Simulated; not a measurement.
Reactions of CH$_{6}$BFOSi (`CBO[SiH2]F`).

Computed with an electronic-structure code on PBE0-D4/def2-TZVP structures; ΔE is electronic, products minus reactants. CCSD(T)/CBS is the MP2 limit (def2-TZVPP, def2-QZVPP) plus CCSD(T) − MP2 in def2-TZVPP, frozen cores. This one scheme is used for every species. Functionals use def2-TZVPP. For Br outer-core shells are correlated without core-valence functions, which leaves a few kJ/mol of doubt a bond. Scalar relativity is left out up to krypton. Each species was taken in one conformer, which may not be the lowest. Close contacts that the SMILES don't draw, and that count in the energies: Cl···B 2.39 Å in `CBC(F)Cl`.

```csv
reaction,PBE0-D4 (kcal/mol),PBE-D4 (kcal/mol),ωB97X-V (kcal/mol)
`CBO[SiH2]F` + `NC[SiH3]` → `F[SiH2]NC[SiH3]` + `CBO`,6.8,5.8,8.1
`CBO[SiH2]F` + `[SiH3]S` → `CBS[SiH3]` + `O[SiH2]F`,9.3,8.4,11.3
`CBO[SiH2]F` + `O[SiH2][SiH3]` → `F[SiH2]O[SiH2][SiH3]` + `CBO`,-6.6,-6.5,-6.5
`CBO[SiH2]F` + `C=CC(F)Cl` → `CBC(F)Cl` + `C=CO[SiH2]F`,39.3,37.1,40.8
`CBO[SiH2]F` + `CNC` → `CBN(C)C` + `O[SiH2]F`,-3.6,-4.5,-2.2
`CBO[SiH2]F` + `C[Si](N)(O)Br` → `CO[Si](C)(N)Br` + `BO[SiH2]F`,27.0,26.9,24.9
`CBO[SiH2]F` + `O=C[SiH]([SiH3])Cl` → `CB[SiH]([SiH3])Cl` + `O=CO[SiH2]F`,23.7,23.1,25.2
`CBO[SiH2]F` + `NCS` → `CBSCN` + `O[SiH2]F`,3.2,1.6,5.8
`CBO[SiH2]F` + `NBO` → `NB(O)[SiH2]F` + `CBO`,27.2,24.7,29.8
`CBO[SiH2]F` + `BS[SiH2]C` → `BS[SiH2]BC` + `CO[SiH2]F`,59.1,57.2,60.0
```

Question: Give the CCSD(T)/CBS values in the same order. (Best estimate.)

Answer: The calculation gave: 8.6, 10.6, -6.4, 42.5, -3.4, 26.2, 27.8, 5.2, 31.3, 61.5 kcal/mol.

Largest T1 diagnostic: 0.015, for `O=CO[SiH2]F`.

Wall-clock times of runs on species here (6 to 15 atoms): PBE-D4/def2-TZVPP single point (27 runs), 1.3 to 7 s each on 2 to 4 threads, plus one NVIDIA H100 GPU for one of the runs; CCSD(T)/def2-TZVPP single point (27 runs), 2.4 s to 7.6 min each on 2 to 4 threads, plus one NVIDIA H100 GPU for 4 of the runs. They ran on various AMD EPYC, Arm Neoverse and Intel Xeon processors (where recorded). Some hosts and some GPUs were shared with other jobs. The program was a development build.
